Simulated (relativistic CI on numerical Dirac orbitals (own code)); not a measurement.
**Np3+: 5f valence photoemission**

Computed with this model: Dirac-Coulomb-Breit CI, orbitals from a KLI potential per configuration, model QED (radiative potential, 1s self-energy scaled to tabulated hydrogen-like ionisation energies), valence Slater integrals scaled by 0.9, multiplet model of photoemission in the sudden approximation; configurations [Rn] 5f4 → [Rn] 5f3; 80 K; Lorentzian 0.28 eV and Gaussian 0.3 eV FWHM. Energies are those of the free ion, without screening or charge transfer. The energies are binding energies and can lie tens of eV above those of solids. S is read from ⟨S²⟩ = S(S + 1).

free ion: ground-state S = 1.89, centroid 32.75 eV. Peaks (eV, height): 31.9 (100), 33.4 (23), 34.2 (36).

Strongest unbroadened transitions for free ion:

| Energy (eV) | Relative strength |
| --- | --- |
| 31.94 | 100.0 |
| 32.60 | 15.2 |
| 33.21 | 0.8 |
| 33.40 | 16.1 |
| 33.63 | 0.5 |
| 33.75 | 0.0 |
| 33.84 | 12.3 |
| 34.01 | 0.8 |
| 34.04 | 0.1 |
| 34.20 | 27.6 |
| 34.47 | 6.4 |
| 34.64 | 0.0 |
| 34.94 | 1.4 |
| 34.98 | 0.2 |
| 35.07 | 0.6 |
| 35.40 | 0.1 |
| 35.48 | 0.0 |
| 36.21 | 0.0 |
